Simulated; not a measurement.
The numbers below are computed, except where a source is named.
All-electron atom: Ir in [Xe] 4f14 5d7 6s2.

Code: a radial shooting solver on a logarithmic mesh with Libxc functionals. Model: Dirac Kohn-Sham, PBE, spin-unpolarised, spherical densities, finite nucleus; open shells fill j = l - 1/2 first; Fermi nuclear charge, rms radius 5.4032 fm.

Energy parts (eV):
part                       energy
total                  -485848.36
kinetic                 553342.23
electron-nucleus      -1219126.37
Hartree                 189428.75
exchange-correlation     -9492.97

Orbitals (lengths in bohr, moments of r in powers of bohr; <r^-3> diverges for s and p1/2):
| orbital | occ. | eigenvalue (eV) | <1/r> | <r^2> | <r> | <r^-3> | small-component weight |
|---|---|---|---|---|---|---|---|
| 1s1/2 | 2 | -75982.66 | 92.14 | 0.0004197 | 0.01744 | - | 8.50e-02 |
| 2s1/2 | 2 | -13282.46 | 22.56 | 0.006361 | 0.07297 | - | 1.94e-02 |
| 2p1/2 | 2 | -12727.03 | 22.53 | 0.004517 | 0.06017 | - | 1.95e-02 |
| 2p3/2 | 4 | -11099.55 | 18.59 | 0.005710 | 0.06848 | 18750 | 1.74e-02 |
| 3s1/2 | 2 | -3106.186 | 8.282 | 0.04139 | 0.1899 | - | 6.44e-03 |
| 3p1/2 | 2 | -2856.530 | 8.198 | 0.03783 | 0.1801 | - | 6.39e-03 |
| 3p3/2 | 4 | -2500.185 | 7.175 | 0.04431 | 0.1954 | 4312 | 5.79e-03 |
| 3d3/2 | 4 | -2082.059 | 7.071 | 0.03413 | 0.1705 | 750.2 | 5.68e-03 |
| 3d5/2 | 6 | -2005.048 | 6.835 | 0.03590 | 0.1752 | 628.7 | 5.52e-03 |
| 4s1/2 | 2 | -662.3373 | 3.494 | 0.2024 | 0.4233 | - | 2.16e-03 |
| 4p1/2 | 2 | -556.8442 | 3.385 | 0.2074 | 0.4267 | - | 2.06e-03 |
| 4p3/2 | 4 | -472.5706 | 3.030 | 0.2411 | 0.4604 | 1022 | 1.84e-03 |
| 4d3/2 | 4 | -299.3545 | 2.822 | 0.2578 | 0.4719 | 157.9 | 1.64e-03 |
| 4d5/2 | 6 | -283.7101 | 2.739 | 0.2701 | 0.4832 | 129.4 | 1.58e-03 |
| 5s1/2 | 2 | -97.4304 | 1.391 | 1.077 | 0.9792 | - | 5.19e-04 |
| 5p1/2 | 2 | -64.3132 | 1.263 | 1.285 | 1.065 | - | 4.38e-04 |
| 4f5/2 | 6 | -63.4559 | 2.333 | 0.3461 | 0.5315 | 25.73 | 1.19e-03 |
| 4f7/2 | 8 | -60.3371 | 2.300 | 0.3565 | 0.5392 | 24.47 | 1.17e-03 |
| 5p3/2 | 4 | -50.7522 | 1.134 | 1.539 | 1.165 | 161.2 | 3.71e-04 |
| 5d3/2 | 4 | -7.7578 | 0.7901 | 3.401 | 1.681 | 12.79 | 1.86e-04 |
| 5d5/2 | 3 | -6.5427 | 0.7547 | 3.758 | 1.762 | 9.964 | 1.71e-04 |
| 6s1/2 | 2 | -6.2916 | 0.4388 | 9.709 | 2.908 | - | 5.82e-05 |

The highest occupied level is 6s1/2 at -6.292 eV. The density falls to 0.001 e/bohr^3 at r = 4.53 bohr. The electron density at the nucleus is 1.821e+06 e/bohr^3.

Run time: the run behind this took 0.23 s of wall time on one thread (processor not recorded).
